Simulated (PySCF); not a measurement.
Bonds: Au1-C2 1.923 Å, Au1-Cl8 2.269 Å, C2-N3 1.164 Å, N3-C4 1.406 Å. C4 carries H5, H6, H7.

How the numbers were obtained: KT2/pcSseg-1 (def2-TZVP on Au) with gauge-including orbitals, geometry: PBE0-D3(BJ)/def2-SVP, in PySCF (one computed conformer, scalar relativity only through the core potential, rapidly exchanging positions averaged, gas phase).

References, each an isolated molecule treated in the same way: 13C (σ = 183.22 ppm) and 1H (σ = 31.18 ppm) vs TMS; NH3 for 15N (σ = 264.30 ppm); 35Cl (σ = 942.74 ppm) against HCl.

```
   atoms  nucleus  count  δ (ppm)
     Cl8     35Cl      1        ?
      C2      13C      1    121.7
      N3      15N      1    138.6
      C4      13C      1     27.0
H5/H6/H7       1H      3        ?
```

Fill in the missing shifts.

Results:


- H5/H6/H7: 3.36 ppm, hydrogen on a carbon bonded to N
- Cl8: -19 ppm, chlorine bonded to Au

Au is described by an effective core potential, so it has no shielding of its own here; spin–orbit effects on the atoms bonded to it, which can be large, are absent, and the values of these neighbours are rough. Shifts are as computed, not scaled to solution data. Of 1211 compounds with measured shifts, 218 miss one by over three times the rms of a fit or turn the order of signals round; such compounds aren't used in these exercises. Experimental scales use liquid or dissolved standards, which lie at an offset from isolated NH3 (liquid NH3: subtract about 20 ppm).

Cost: the KT2/pcSseg-1 Au:def2-TZVP NMR shielding run behind this (8 atoms in its input) needed 15 s of wall time on one thread (processor not recorded).
